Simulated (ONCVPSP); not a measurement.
# What one change does to a pseudopotential (polonium, ONCV)

```
Element                 : Po (Z = 84)
Generator               : ONCVPSP 4.0.1
Type                    : optimised norm-conserving Vanderbilt (ONCV)
Functional              : LDA (Perdew-Zunger)
Relativity              : scalar-relativistic
Frozen core             : [Kr] 4d10 4f14
Valence charge          : 24
Reference configuration : 5s2 5p6 5d10 6s2 6p4
Partial waves           : 5s+6s: rc 1.50 bohr, ncon 4, nbas 8, qcut 9.8 1/bohr, 3 projectors, debl 0.5 Ha; 5p+6p: rc 1.20 bohr, ncon 5, nbas 10, qcut 12.7 1/bohr, 2 projectors; 5d: rc 1.20 bohr, ncon 4, nbas 8, qcut 7.5 1/bohr, 2 projectors, debl 1.3 Ha
Local potential         : polynomial inside 1.10 bohr (lpopt 5, dvloc0 0 Ha)
Core correction         : none
```

In the s channel the program set the typed energies aside and used -6.325, -0.632, 0.250 Ha.

All-electron outer shells of the reference configuration (LDA (Perdew-Zunger), scalar-relativistic, ld1.x):

```csv
shell,level (eV),outermost node (bohr),outermost maximum (bohr)
4d,-458.76,0.18,0.38
4f,-173.49,–,0.34
5s,-172.13,0.43,0.76
5p,-106.27,0.47,0.83
5d,-33.33,0.50,0.99
6s,-17.20,0.96,1.79
6p,-5.82,1.11,2.30
```

Change: d: rc 0.88; local potential polynomial inside 0.88 bohr (lpopt 5, dvloc0 0 Ha).

Cutoffs: the cutoffs (Ha) at which the residual kinetic energy of the hardest occupied pseudo-wave falls to 1 and 0.1 mHa per electron; they do not see the model core or the augmentation charge, which bear on the density cutoff. Errors are all-electron minus pseudo energies relative to the spin-unpolarised reference configuration.

Problem. Predict the effect on cutoff, ghosts and configuration errors.

Solution. The potential gets harder (60 Ha and 69 Ha → 266 Ha and 319 Ha); a bound ghost appears in d, which as a rule spoils a file; of the 4 tests that both files solve, the error grows in 0 and shrinks in 1 by more than 15 % and 0.3 meV (median size 13.2 → 10.3 meV). A smaller radius makes the pseudo-wave follow the all-electron one further in, where it bends more sharply, so more plane waves are needed.

```csv
quantity,base,changed
"cutoff, loose",60 Ha,266 Ha
"cutoff, tight",69 Ha,319 Ha
loose cutoff by channel,"s 32 Ha, p 60 Ha, d 27 Ha","s 32 Ha, p 60 Ha, d 266 Ha"
bound ghosts,none,d
GHOST(+) flags under 300 eV,none,s at 176.2 eV
"error for 5s2 5p6 5d10 6s2 6p3, meV [ΔE 9.43 eV]",-3.7,-3.7
"error for 5s2 5p6 5d10 6s2 6p2, meV [ΔE 26.72 eV]",-11,-11
"error for 5s2 5p6 5d10 6s2 6p1, meV [ΔE 52.59 eV]",-22,-22
"error for 5s2 5p6 5d9 6s2 6p4, meV [ΔE 39.85 eV]",-15,-9.6
s: phases at 1.53 bohr within 0.05 rad from the reference energy up to (Ha; the scan ends near 5),to the end of the scan,to the end of the scan
p: phases at 1.22 bohr within 0.05 rad from the reference energy up to (Ha; the scan ends near 5),to the end of the scan,to the end of the scan
```

 A true bound ghost makes a file unfit for plane-wave use even where its test errors are small: the radial tests pick states by their node count and pass the ghost by.

The phases are scanned on a grid, which can step over a narrow ghost, so a range of agreement may be shorter than given.

Time and hardware: of two timed runs behind this, the shorter needed 5.7 s of wall time and the longer 5.9 s, on one thread (processor not recorded).
